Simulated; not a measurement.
# What each rung costs, and what it gives

Saddle point of CH4AlClO, singlet (CH₄AlClO ([CH3][Al]([OH])[Cl]) → AlClO + CH₄; bonds formed: C2–H4; bonds broken: Al1–C2, O3–H4), PBE0-D4/def2-TZVP structure:

Al1  (-0.823, 0.969, -0.185)
C2  (0.573, -0.646, 0.154)
O3  (-1.361, 0.252, -1.535)
H4  (-0.267, -0.510, -0.810)
Cl5  (-0.697, 2.415, 1.294)
H6  (0.218, -0.874, 1.163)
H7  (1.461, -0.010, 0.200)
H8  (0.895, -1.596, -0.281)
(Å)

Barriers are electronic and count from the start structure reached by relaxing down the imaginary mode.

Program: an electronic-structure code. Basis: as named in each row. Cores are frozen in the correlated methods. B3LYP uses VWN-RPA correlation. Extrapolation: Hartree–Fock as exp(−7.88 √X), correlation as X^−2.97.

Times are rough, for one single point on 4 threads of a shared host (Arm Neoverse V1).

The estimate by CCSD(T) at an estimated basis limit (MP2 extrapolated from triple and quadruple zeta, plus CCSD(T) − MP2 in triple zeta) is 3.055 eV.

```json
{"method": "HF", "basis": "STO-3G", "time (s)": "under 1", "barrier (eV)": "6.270", "method less estimate": "3.215"}
{"method": "PBE-D4", "basis": "STO-3G", "time (s)": "under 1", "barrier (eV)": "3.594", "method less estimate": "0.539"}
{"method": "SPW92", "basis": "def2-SVP", "time (s)": "under 1", "barrier (eV)": "2.533", "method less estimate": "-0.522"}
{"method": "PBE-D4", "basis": "def2-SVP", "time (s)": "under 1", "barrier (eV)": "2.647", "method less estimate": "-0.408"}
{"method": "B3LYP-D4", "basis": "6-31G", "time (s)": "under 1", "barrier (eV)": "3.318", "method less estimate": "0.262"}
{"method": "PBE0-D4", "basis": "def2-SVP", "time (s)": "under 1", "barrier (eV)": "3.003", "method less estimate": "-0.052"}
{"method": "SPW92", "basis": "def2-TZVPP", "time (s)": "1", "barrier (eV)": "2.518", "method less estimate": "-0.537"}
{"method": "PBE-D4", "basis": "def2-TZVPP", "time (s)": "2", "barrier (eV)": "2.635", "method less estimate": "-0.420"}
{"method": "BLYP-D4", "basis": "def2-TZVPP", "time (s)": "2", "barrier (eV)": "2.727", "method less estimate": "-0.329"}
{"method": "CCSD(T)", "basis": "def2-SVP", "time (s)": "2", "barrier (eV)": "3.153", "method less estimate": "0.098"}
{"method": "B3LYP-D4", "basis": "def2-TZVPP", "time (s)": "2", "barrier (eV)": "2.979", "method less estimate": "-0.076"}
{"method": "BHLYP-D4", "basis": "def2-TZVPP", "time (s)": "3", "barrier (eV)": "3.329", "method less estimate": "0.274"}
{"method": "CAM-B3LYP-D4", "basis": "def2-TZVPP", "time (s)": "3", "barrier (eV)": "3.085", "method less estimate": "0.029"}
{"method": "PBE0-D4", "basis": "def2-TZVPP", "time (s)": "3", "barrier (eV)": "2.954", "method less estimate": "-0.102"}
{"method": "r2SCAN-D4", "basis": "def2-TZVPP", "time (s)": "3", "barrier (eV)": "2.825", "method less estimate": "-0.231"}
{"method": "wB97M-V", "basis": "def2-SVP", "time (s)": "4", "barrier (eV)": "3.124", "method less estimate": "0.069"}
{"method": "r2SCAN0-D4", "basis": "def2-TZVPP", "time (s)": "4", "barrier (eV)": "3.059", "method less estimate": "0.004"}
{"method": "PBE-QIDH", "basis": "def2-TZVPP", "time (s)": "4", "barrier (eV)": "3.068", "method less estimate": "0.013"}
{"method": "B2PLYP", "basis": "def2-TZVPP", "time (s)": "4", "barrier (eV)": "2.966", "method less estimate": "-0.090"}
{"method": "RPA on PBE", "basis": "def2-TZVPP", "time (s)": "4", "barrier (eV)": "2.974", "method less estimate": "-0.081"}
{"method": "wB97X-V", "basis": "def2-TZVPP", "time (s)": "7", "barrier (eV)": "3.098", "method less estimate": "0.042"}
{"method": "wB97M-V", "basis": "def2-TZVPP", "time (s)": "7", "barrier (eV)": "3.062", "method less estimate": "0.006"}
{"method": "B97M-V", "basis": "def2-TZVPP", "time (s)": "8", "barrier (eV)": "3.001", "method less estimate": "-0.055"}
{"method": "MP2", "basis": "def2-QZVPP", "time (s)": "17", "barrier (eV)": "2.930", "method less estimate": "-0.126"}
{"method": "CCSD(T)", "basis": "def2-TZVPP", "time (s)": "48", "barrier (eV)": "3.058", "method less estimate": "0.003"}
```

All methods are single points on the PBE0-D4 structures.

No T1 diagnostic of these runs exceeds 0.022.

Labels in which every atom is bracketed show which atoms are joined, not bond orders.
